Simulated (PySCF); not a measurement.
## Ions at one geometry of [La(CO)]3+

PySCF 2.14.0, RKS PBE0, La def2-SVP with ECP46, C def2-SVP, O def2-SVP; non-relativistic Hamiltonian with scalar-relativistic core potentials where named; density fitting; no spin-orbit coupling; singlets restricted, open shells unrestricted. The geometry is relaxed for charge +3, singlet, vacuum:

```xyz
3

La    0.0000    0.0000   -0.6935
C     0.0000    0.0000    2.0458
O     0.0000    0.0000    3.1576
```

Energies count from the relaxed state; an electron taken off or put on is at rest in vacuum. Charges and spins are Mulliken's.

```json
{"state": "charge +3, singlet, vacuum", "energy (eV)": "0.00", "spin squared": "0.00", "charge on La1 (e)": "2.68", "spin on La1 (e)": "0.00", "dipole about the centre of mass (D)": "3.34"}
{"state": "charge +2, doublet, vacuum", "energy (eV)": "-17.99", "spin squared": "0.75", "charge on La1 (e)": "1.84", "spin on La1 (e)": "0.96", "dipole about the centre of mass (D)": "3.17"}
```

Problem. What does the state charge +4, doublet, vacuum give?

Solution. energy (eV) 30.80, spin squared 0.76, charge on La1 (e) 2.92, spin on La1 (e) 0.06, dipole about the centre of mass (D) 4.94.

With an electron taken off (doublet) the charges change, summed by element, by La +0.23 e, C +0.46 e, O +0.31 e. The vertical ionisation energy is 30.80 eV, against −ε(HOMO) = 27.76 eV of the relaxed state. The level lies 3.0 eV too high, as is usual for semilocal functionals and global hybrids, which keep a self-interaction error.

With an electron put on (doublet) the charges change, summed by element, by La -0.84 e, C -0.04 e, O -0.12 e. The vertical electron affinity is 17.99 eV, against −ε(LUMO) = 20.45 eV of the relaxed state.

Open shells may have lower solutions than those found.
